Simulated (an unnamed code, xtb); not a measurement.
One start relaxed at several levels (xtb for GFN2-xTB, else the unnamed code in def2-TZVP; the unnamed code runs restricted): [Ge3H7]+ (intended: bonds 2 Ge–Ge, 7 Ge–H), reference geometry (rough xTB geometry).

```xyz
10

Ge    -0.6489     1.5723    -1.4218
Ge     0.6921    -0.3831    -0.5040
Ge     0.0369    -1.1374     1.7505
H     -0.1588     2.6498    -2.4426
H     -2.1091     2.0933    -1.1901
H      0.3842    -1.2564    -1.7265
H      2.0356     0.2527    -0.8575
H      1.1034    -2.0870     2.1874
H     -1.2987    -1.7886     1.5883
H     -0.0365     0.0844     2.6163
```
Charge +1, spin multiplicity 1.

Bonds are judged by distance (1.2 times the sum of covalent radii, 1.32 for bridging hydrogen, 1.5 where pieces are held stiffly; atoms across a flat four-ring of two O, N, S or halogen bridges, and doubly bridged s-block atoms, are not joined).

```json
[
 {"level": "GFN2-xTB", "first stationary point": "minimum", "lowering from it (kcal/mol)": "0.0", "final structure": "same bonds", "point group": "Cs", "Ge–Ge bonds (Å)": "2.467 to 2.528", "Ge–H bonds (Å)": "1.494 to 1.558", "lowest mode (cm⁻¹)": "32", "rough cost (core-s, shared machine)": "-"},
 {"level": "PBE", "first stationary point": "minimum", "lowering from it (kcal/mol)": "0.0", "final structure": "same bonds", "point group": "C1", "Ge–Ge bonds (Å)": "2.402 to 2.513", "Ge–H bonds (Å)": "1.537 to 1.548", "lowest mode (cm⁻¹)": "20", "rough cost (core-s, shared machine)": "300"},
 {"level": "PBE0", "first stationary point": "minimum", "lowering from it (kcal/mol)": "0.0", "final structure": "same bonds", "point group": "Cs", "Ge–Ge bonds (Å)": "2.411 to 2.479", "Ge–H bonds (Å)": "1.528 to 1.536", "lowest mode (cm⁻¹)": "44", "rough cost (core-s, shared machine)": "600"}
]
```

PBE: Another start of this set ends 8.84 kcal/mol lower at this level (bonds 3 Ge–Ge, 8 Ge–H; C2v).
PBE0: Another start of this set ends 9.29 kcal/mol lower at this level (bonds 3 Ge–Ge, 8 Ge–H; C2v).
